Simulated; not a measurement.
Mt I, configuration [Rn] 5f14 6d6 7s2 6f1 (a chosen configuration; the ground configuration is not known). Calculated with a radial shooting solver on a logarithmic mesh with Libxc functionals: scalar-relativistic Kohn-Sham, TASK exchange with Perdew-Wang LDA correlation, spin-polarised, spherical densities, finite nucleus; open shells are filled with parallel spins first (spin-orbit coupling, left out, can overturn this in heavy ions); meta-GGA in the generalised Kohn-Sham scheme; Fermi nuclear charge, rms radius 6.02 fm (estimated from 0.836 A^(1/3) + 0.57 fm).

Unscreened Slater integrals over Kohn-Sham orbitals (cm^-1). They are taken over the spin-up orbitals.

F0(6f,6f): 9444.9
F2(6f,6f): 5520.7
F4(6f,6f): 3777.5
F6(6f,6f): 2833.9
F0(6f,6d): 11528
F2(6f,6d): 182.15
F4(6f,6d): 10.222
G1(6f,6d): 2.3761
G3(6f,6d): 1.3445
G5(6f,6d): 0.91749
F0(6f,7s): 11528
G3(6f,7s): 3.4381
F0(6f,5f): 11528
F2(6f,5f): 33.634
F4(6f,5f): 0.47421
F6(6f,5f): 0.085622
G0(6f,5f): 0.076343
G2(6f,5f): 0.081992
G4(6f,5f): 0.063746
G6(6f,5f): 0.050090
F0(6d,6d): 108270
F2(6d,6d): 57375
F4(6d,6d): 38303
F0(6d,7s): 90863
G2(6d,7s): 32793
F0(6d,5f): 135920
F2(6d,5f): 40005
F4(6d,5f): 19890
G1(6d,5f): 14494
G3(6d,5f): 12704
G5(6d,5f): 10147
F0(7s,7s): 81724
F0(7s,5f): 104130
G3(7s,5f): 5084.9
F0(5f,5f): 255210
F2(5f,5f): 129340
F4(5f,5f): 85920
F6(5f,5f): 63723

Derived for the open shells (J is the average intra-shell exchange parameter used in DFT+U). 6d: Racah B = F2/49 - 5 F4/441 = 736.7 cm^-1, C = 35 F4/441 = 3040 cm^-1, C/B = 4.13, F4/F2 = 0.668, J = (F2 + F4)/14 = 6834 cm^-1. 6f: F4/F2 = 0.684, F6/F2 = 0.513, J = (286 F2 + 195 F4 + 250 F6)/6435 = 469.9 cm^-1.

Run time: the run behind this took 1.2 s of wall time on one thread (processor not recorded).
